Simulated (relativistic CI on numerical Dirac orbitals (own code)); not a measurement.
## One change at a time: Ds12+

Base calculation: Dirac-Coulomb-Breit CI, separate exchange-only KLI orbitals for each configuration, model QED, unscaled Slater integrals.

Configuration list (outside the closed core [Xe] 4f14 5d10): 5f12 6s2 6p6, 5f14 6s2 6p4, 5f13 6s2 6p5, 5f12 6s2 6p5 6d, 5f14 6p6, 5f14 6s 6p5, 5f13 6s 6p6, 5f13 6s2 6p4 6d, 5f12 6s2 6p5 6f, 5f13 6s2 6p4 7s, 5f12 6s 6p6 6d, 5f11 6s2 6p6 6d, 5f12 6s2 6p5 7s, 5f13 6s 6p5 6d, 5f13 6s2 6p4 7p, 5f13 6p6 7s. Levels of other configurations are missing.

Variants: (1) P86 correlation estimate. Shifts of the energy above 5f14 6s2 6p4 3P_2, in cm⁻¹, for the lowest level and the first level of each name with at least 55 % of one term (blank where a level changes its place among those of its configuration and J or its character, or is not in the variant):

```tsv
Level	Base	Δ(1)
5f14 6s2 6p4 3P_2	0	0
5f14 6s2 6p4 1S_0	27618	+5
5f13 6s2 6p5 3F_4	172104	+2536
5f13 6s2 6p5 3G_5	176724	+2533
5f13 6s2 6p5 1D_2	192431	+2518
5f13 6s2 6p5 3D_1	230398	+2535
5f14 6s2 6p4 3P_1	354553	+27
5f14 6s2 6p4 1D_2	368163	+186
5f12 6s2 6p6 3H_6	368312	+4821
5f12 6s2 6p6 3F_4	374389	+4818
5f12 6s2 6p6 3H_5	409550	+4821
5f12 6s2 6p6 3F_3	417629	+4816
5f12 6s2 6p6 3P_0	425900	+4821
5f12 6s2 6p6 1I_6	442530	+4825
5f12 6s2 6p6 3P_1	448562	+4796
5f12 6s2 6p6 3H_4	456223	+4804
5f12 6s2 6p6 1S_0	520102	+4770
5f13 6s2 6p5 3D_3	542403	+2560
5f13 6s2 6p4 6d 3P°_0	571023	+5552
5f13 6s2 6p5 3G_3	578961	+2555
5f13 6s2 6p4 6d 5I°_8	600748	+5548
```

At this charge transitions that keep the count of f electrons are usually good to a few per cent. Levels and lines within the n = 5 or 6 shells can be off by up to 10 % or somewhat more, and those that change n by about 2 %, since core polarisation is missing. Levels that differ in their count of f electrons can be misplaced by several ten thousand cm⁻¹, since the correlation energy of f electrons is missing or only estimated; rates across such gaps can be off by orders of magnitude. The computed lowest level isn't the tabulated ground level, which NIST ASD gives as 5f12 3H6; for such ions that label comes from theory and may be the wrong one.

Ionisation energy from one configuration of each of the two ions, the ground ones as tabulated or assumed: base 262.729 eV; P86 correlation estimate 264.69 eV. The NIST ASD value (theoretical) is 266 ± 3 eV.

LS names give the leading component of a level, which can be under half, so a name can repeat, a term be missing and a line seem to break the LS rules.

Cost: two timed runs behind this took 2.2 s of wall time each, on one thread (processor not recorded).
